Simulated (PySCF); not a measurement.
Dipole moment and polarisability of Cu(NCMe)(SH)

Cu(NCMe)(SH), C2H4CuNS (singlet state).
Geometry (PBE0-D3(BJ)/def2-SVP, Å), atoms numbered from 1 in this order:
```xyz
9
C2H4CuNS angstrom
Cu     0.1430    0.0335   -2.1655
N      0.1347    0.0300   -0.3029
C      0.1358    0.0409    0.8528
C      0.1375    0.0565    2.2995
H      1.0447    0.5577    2.6666
H      0.1152   -0.9721    2.6879
H     -0.7446    0.5984    2.6707
S      0.1965    0.0731   -4.3073
H     -1.0301   -0.4874   -4.4274
```

Level: B3LYP/def2-SVPD (PySCF), static field, nuclei fixed, core orbitals frozen in the response. The polarisability tensor in these axes (au):

```
x    61.07  -1.32   0.35
y    -1.32  63.36   0.24
z     0.35   0.24 137.04
```

**Question.** Diagonalise the tensor; give its mean and Δα, where Δα² is half the sum of the squared differences of the eigenvalues.

**Answer.** Principal values 60.46, 63.96 and 137.04 au; mean 87.15 au = 12.91 Å³ = 14.37 × 10⁻⁴⁰ C²·m²/J; Δα = 74.89 au (86 % of the mean).

**Question.** What is the dipole moment, and where does it point?

**Answer.** (-0.54, -0.23, 10.68) D, 10.70 D in size, pointing from the negative to the positive side. Measured along this direction, the outermost atoms are H9 and S8 at the negative end and H6, H7 and H5 at the positive end.

**Question.** Estimate the molar refractivity from the static electronic polarisability.

**Answer.** Lorentz–Lorenz: R = (4π/3)N_A α = 2.5225 cm³/(mol·Å³) × 12.91 Å³ = 32.6 cm³/mol, in the limit of long wavelengths.

**Question.** Orientational against electronic polarisability at 273 K (dilute gas, rigid molecules)?

**Answer.** In Gaussian units μ²/3kT = 1012.51 Å³ against 12.91 Å³, a ratio of 78.40; the Debye molar polarisation (4π/3)N_A(α + μ²/3kT) is 2586.7 cm³/mol, leaving out the vibrational part.

**Question.** Refractivity n − 1 of an ideal gas of it at 298.15 K and 1 atm, from the electronic α?

**Answer.** N = p/kT = 2.4615 × 10¹⁹ cm⁻³, so n − 1 = 2π × N × 12.91 × 10⁻²⁴ cm³ = 1997 × 10⁻⁶ at long wavelengths.

Geometry: PBE0-D3(BJ)/def2-SVP; no solvent, vibrations or thermal averaging.

The TDDFT B3LYP/def2-SVPD run behind this (9 atoms in its input) took 26 s of wall time on one thread of Arm Neoverse V1, with a peak memory of 0.66 GiB. The host was shared with other jobs.
